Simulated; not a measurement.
The same path of AlH$_{5}$O$_{2}$Si (9 atoms, charge 0, multiplicity 1) was run twice with different band settings. Lost on the way: Al1–H2, Al1–O3. Made: H2–O3.

These are results of RKS B3LYP-D4/6-31G*, not measurements.

Relaxed end points:

```xyz
9
Properties=species:S:1:pos:R:3
Al 0.320 -0.420 0.577
H 0.752 -0.273 2.084
O 1.397 -0.144 -0.719
H 2.311 0.115 -0.547
O -1.272 -0.867 0.199
Si -2.573 -1.240 -0.735
H -3.310 -2.386 -0.137
H -3.498 -0.077 -0.821
H -2.165 -1.620 -2.116
```

```xyz
9
Properties=species:S:1:pos:R:3
Al -0.376 1.048 0.508
H 1.918 -0.600 1.106
O 1.455 -0.313 0.301
H 0.867 -1.047 0.029
O -1.077 -0.435 -0.192
Si -2.389 -1.198 -0.834
H -2.623 -2.500 -0.145
H -3.631 -0.383 -0.704
H -2.181 -1.485 -2.282
```

Common settings: movable images 9; climbing image yes; optimiser quadratic models (default); start path through a guess of the saddle point; force threshold 0.05 eV/Å; end points relaxed.

| run | spring | iteration limit |
| --- | --- | --- |
| 1 | 5.0 eV/Å² | 42 |
| 2 | 20.0 eV/Å² | 49 |

**Question.** What does each run give, and how far can it be trusted?

**Answer.** Run 1: converged after 24 iterations, highest image 2.918 eV above the first end. Neighbouring images differ by up to 1.3 eV, so the band resolves the path poorly. A vibrational analysis at the climbing image gives one clearly imaginary mode, 1418i cm⁻¹: a first-order saddle point.
Run 2: converged after 28 iterations, highest image 2.916 eV above the first end. Neighbouring images differ by up to 1.3 eV, so the band resolves the path poorly. Another band between the same ends (9 images) ends at a top of the same energy, where a vibrational analysis finds 1 clearly imaginary mode.
The orbitals stay closed-shell, which can raise the energy where a bond breaks towards radicals; this wasn't checked here.

Wall time of the runs: B3LYP-D4/6-31G* relaxation (2 runs, 9 atoms), 57 to 62 s each; B3LYP-D4/6-31G* vibrational analysis, 1.8 min; B3LYP-D4/6-31G* path search (2 runs, 9 atoms), 10 to 12 min each. They ran on one thread of Arm Neoverse V2. Launch command: `dft run input.yaml --threads 1 --pin off --max-ram 2048MiB --backend cpu --events-out ev --progress --plain --runs-dir out`. This isn't a like-for-like benchmark. The hosts were shared with other jobs. The program was a development build.
